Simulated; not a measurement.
Reactions of `F[SiH2]N[SiH2]Cl`.

Calculated with an electronic-structure code (gas phase, PBE0-D4/def2-TZVP geometries, no zero-point term in ΔE). CBS: MP2 limit from def2 TZ/QZ plus the TZ coupled-cluster correction, frozen cores. This one scheme is used for every species, atoms too. DFT in def2-TZVPP. B3LYP here is the variant with VWN-RPA as its local correlation; programs differ in this. No spin–orbit coupling; open shells (•) take unrestricted orbitals. Spin–orbit coupling would lower the free atoms: a little for Cl, F. For Se outer-core shells are correlated without core-valence functions, so the limit isn't a true one: a few kJ/mol of doubt a bond, and 10 to 20 or more in all where bonds break to atoms. Scalar relativity is left out up to krypton. Each species was taken in one conformer, which may not be the lowest.

| reaction | CCSD/CBS(def2) (kJ/mol) | B3LYP-D4 (kJ/mol) | HF/CBS(def2) (kJ/mol) | CCSD(T)/CBS(def2) (kJ/mol) |
| --- | --- | --- | --- | --- |
| `F[SiH2]N[SiH2]Cl` → Cl• + `F[SiH2]N[SiH2]`• | 478 | 461 | 369 | 487 |
| `F[SiH2]N[SiH2]Cl` + `O[SiH2]N[SiH](O)O` → `O[SiH](O)N[SiH2]F` + `O[SiH2]N[SiH2]Cl` | 2 | 3 | -1 | 2 |
| `F[SiH2]N[SiH2]Cl` + `BN[SiH3]` → `[SiH3]N[SiH2]Cl` + `BN[SiH2]F` | 2 | 3 | 0 | 2 |
| `F[SiH2]N[SiH2]Cl` + `C[CH2][Al]([F])[SiH3]` → `[SiH3][SiH2]N[SiH2]Cl` + `C[CH2][Al]([F])[F]` | -30 | -33 | -18 | -31 |
| `F[SiH2]N[SiH2]Cl` → F• + `[SiH2]N[SiH2]Cl`• | 665 | 646 | 511 | 673 |
| `F[SiH2]N[SiH2]Cl` + CH₃OH → `CO[SiH2]N[SiH2]Cl` + H–F | 40 | 39 | 55 | 37 |
| `F[SiH2]N[SiH2]Cl` + `B[SiH](F)C=C` → `B[SiH2]Cl` + `C=C[SiH](F)N[SiH2]F` | -17 | -16 | -16 | -17 |
| `F[SiH2]N[SiH2]Cl` + H₂ → `[SiH3]N[SiH2]Cl` + H–F | 130 | 134 | 134 | 131 |
| `F[SiH2]N[SiH2]Cl` + NH₃ → `N[SiH2]N[SiH2]Cl` + H–F | 87 | 89 | 102 | 86 |
| `F[SiH2]N[SiH2]Cl` + `B[Se][SiH2][SiH3]` → `B[Se][SiH2]Cl` + `F[SiH2]N[SiH2][SiH3]` | 22 | 21 | 21 | 22 |

Largest T1 diagnostic: 0.014, for `F[SiH2]N[SiH2]`•.

Wall-clock times of runs on species here (2 to 14 atoms): PBE0-D4/def2-TZVPP single point (24 runs), 0.05 to 14 s each on 2 to 4 threads, plus one NVIDIA H100 GPU for 4 of the runs; PBE0-D4/def2-TZVP vibrational analysis (14 runs), 0.15 s to 6.3 min each on 2 to 4 threads. They ran on various AMD EPYC, Arm Neoverse and Intel Xeon processors (where recorded). Some hosts and some GPUs were shared with other jobs. The program was a development build.
